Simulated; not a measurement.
Cm42+, 54 electrons, occupied as [Kr] 4d10 4f8.

Calculated with a radial shooting solver on a logarithmic mesh with Libxc functionals: non-relativistic Kohn-Sham, LB94 model potential, spin-polarised, spherical densities, point nucleus; open shells are filled with parallel spins first (spin-orbit coupling, left out, can overturn this in heavy ions); relativity is left out, which matters for an element this heavy.

Energy parts (eV):
part                   energy
kinetic             745662.68
electron-nucleus  -1674214.26
Hartree             194320.50
(The LB94 potential has no energy functional, so no total or exchange-correlation energy is given.)

Orbitals (lengths in bohr, moments of r in powers of bohr; <r^-3> diverges for s and p1/2; r(max) is where P^2 peaks):
orbital,occ.,eigenvalue (eV),<r^2>,r(max),<r^-3>,<1/r>
1s up,1,-111666.7,0.0003307,0.01046,-,95.48
1s down,1,-111666.7,0.0003307,0.01046,-,95.48
2s up,1,-20927.37,0.005056,0.05647,-,22.69
2s down,1,-20927.87,0.005056,0.05647,-,22.69
2p up,3,-20339.82,0.003706,0.04367,32290,22.76
2p down,3,-20340.18,0.003706,0.04367,32290,22.76
3s up,1,-6563.751,0.02995,0.1519,-,9.016
3s down,1,-6560.088,0.02989,0.1518,-,9.026
3p up,3,-6274.226,0.02723,0.1422,7451,8.986
3p down,3,-6271.308,0.02718,0.1421,7467,8.995
3d up,5,-5733.000,0.02049,0.1105,1362,8.936
3d down,5,-5731.696,0.02044,0.1105,1364,8.942
4s up,1,-2774.483,0.1239,0.3229,-,4.284
4s down,1,-2763.270,0.1243,0.3231,-,4.273
4p up,3,-2638.226,0.1223,0.3182,2161,4.228
4p down,3,-2626.841,0.1227,0.3184,2148,4.217
4d up,5,-2386.607,0.1163,0.3028,375.3,4.119
4d down,5,-2374.849,0.1168,0.3030,373.5,4.110
4f up,7,-2048.940,0.09820,0.2479,104.0,3.950
4f down,1,-2037.529,0.09842,0.2474,104.3,3.951

The highest occupied level is 4f down at -2037.5 eV. The spin density at the nucleus is -2.14 e/bohr^3 (1s 0.05, 2s 0.78, 3s -16.62, 4s 13.64). Summed over all electrons, <r^2> = 3.395 bohr^2, which gives a Langevin (diamagnetic) susceptibility term of -2.69 x 10^-6 cm^3/mol. The electron density at the nucleus is 6.391e+05 e/bohr^3.

Timing: the run behind this took 0.21 s (wall time) on one thread (processor not recorded).
